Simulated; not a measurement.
The numbers below are computed, except where a source is named.
Ds, configuration [Hg] 5f14 6p5.75 6d9.25 7s1 (fractional occupations, a model configuration). Level of theory: Dirac Kohn-Sham, PBE, spin-unpolarised, spherical densities, finite nucleus; open shells fill j = l - 1/2 first; Fermi nuclear charge, rms radius 6.05 fm (estimated from 0.836 A^(1/3) + 0.57 fm) (a radial shooting solver on a logarithmic mesh with Libxc functionals).

Radial electron density D(r) = 4 pi r^2 rho(r):

r (bohr)   D(r) (e/bohr)
0.0008759          57.38
0.001028           67.65
0.001216           79.82
0.001427           92.68
0.001675           106.7
0.001981           122.3
0.002325           137.6
0.002728           152.8
0.003201           167.0
0.003787           180.1
0.004444           189.5
0.005215           195.1
0.006169           196.2
0.007239           192.6
0.008496           185.3
0.00997            176.2
0.01179            167.9
0.01384            164.6
0.01624            168.6
0.01921            181.1
0.02255            198.2
0.02646            214.2
0.03105            222.0
0.03673            216.6
0.0431             201.4
0.05058            186.8
0.05983            185.3
0.07021            200.6
0.0824             220.0
0.09669            223.5
0.1144             200.5
0.1342             168.8
0.1575             154.4
0.1863             165.0
0.2187             175.0
0.2566             157.8
0.3011             117.6
0.3562             81.23
0.418              69.87
0.4906             71.08
0.5803             67.15
0.681              54.65
0.7991             40.36
0.9378             29.28
1.109              21.28
1.302              15.67
1.528              11.24
1.807              7.652
2.121              5.087
2.489              3.191
2.921              1.843
3.455             0.9215
4.054             0.4178
4.758             0.1638
5.628            0.05107
6.605            0.01366
7.751           0.002883
9.096          0.0004685

D(r) has 5 maxima, at r = 0.00588, 0.0318, 0.0914, 0.217, 0.502 bohr, and minima at 0.0138, 0.0557, 0.158, 0.428 bohr, inside which lie 2.23, 10.56, 30.23, 63.50 electrons.

Time and hardware: the calculation behind this needed 0.3 s (wall time) on one thread (processor not recorded).
